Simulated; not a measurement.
`C[SiH2]B(N)F` + H–F → `C[SiH2]B(F)F` + NH₃  (ligand exchange at a B–N bond)

Calculated with an electronic-structure code (gas phase, PBE0-D4/def2-TZVP geometries, no zero-point term in ΔE). CCSD(T)/CBS is the MP2 limit (def2-TZVPP, def2-QZVPP) plus CCSD(T) − MP2 in def2-TZVPP, frozen cores. This one scheme is used for every species. DFT in def2-TZVPP. One conformer a species, not always the lowest.

`C[SiH2]B(N)F`:

```xyz
12

C     0.111   -1.647   -1.188
Si   -0.583   -0.641    0.238
B    -0.009    1.306    0.148
N     0.557    1.987    1.221
F    -0.175    1.991   -1.000
H     1.203   -1.654   -1.166
H    -0.238   -2.681   -1.147
H    -0.203   -1.218   -2.142
H    -0.142   -1.232    1.538
H    -2.073   -0.720    0.218
H     0.829    2.956    1.169
H     0.722    1.554    2.112
```

H–F:

Cartesian coordinates in Å:
```
F 0.040 -0.269 -0.371
H -0.040 0.269 0.371
```

`C[SiH2]B(F)F`:

Cartesian coordinates in Å:
```
C 0.900 0.224 -1.181
Si 0.367 0.166 0.612
B -1.556 -0.471 0.815
F -2.307 -0.793 -0.225
F -2.131 -0.588 1.998
H 0.263 0.904 -1.751
H 0.829 -0.765 -1.638
H 1.932 0.568 -1.270
H 1.235 -0.757 1.398
H 0.467 1.512 1.243
```

NH₃:

Z-matrix (Å, degrees):
```
N
H 1 1.013
H 1 1.013 2 107.1
H 1 1.013 2 107.1 3 -114.5
```

```tsv
species	B2PLYP energy (Eh)
`C[SiH2]B(N)F`	-511.18509
H–F	-100.43758
`C[SiH2]B(F)F`	-555.09810
NH₃	-56.53655
```

Problem. Work out ΔE.

Solution. ΔE = (-555.09810) + (-56.53655) − (-511.18509) − (-100.43758) = -0.01198 Eh = -31.5 kJ/mol. CCSD(T)/CBS gives -25.4 kJ/mol.

Largest T1 diagnostic among the species: 0.013.

The D4 term adds +4.9 kJ/mol with B3LYP and +2.7 kJ/mol with PBE0; it sums over pairs of atoms, weighted by their polarisabilities, and B3LYP, whose exchange is more repulsive, gets the larger term. In def2-TZVPP, CCSD(T) changes the Hartree–Fock value by +14.3 kJ/mol (the triples alone add +1.6 kJ/mol) and MP2 changes it by +18.1 kJ/mol.

B3LYP here is the variant with VWN-RPA as its local correlation; programs differ in this.

Wall times of runs on species here (2 to 12 atoms): PBE0-D4/def2-TZVPP single point (4 runs), 0.15 to 2.3 s each on 2 to 4 threads; PBE0-D4/def2-TZVP vibrational analysis (3 runs), 1.2 s to 2 min each on 2 to 4 threads; MP2/def2-QZVPP single point (2 runs), 12 to 17 s each on 4 threads; CCSD(T)/def2-TZVPP single point (4 runs), 0.25 to 88 s each on 2 to 4 threads. They ran on various AMD EPYC, Arm Neoverse and Intel Xeon processors (where recorded). Some hosts were shared, and the program was a development build.
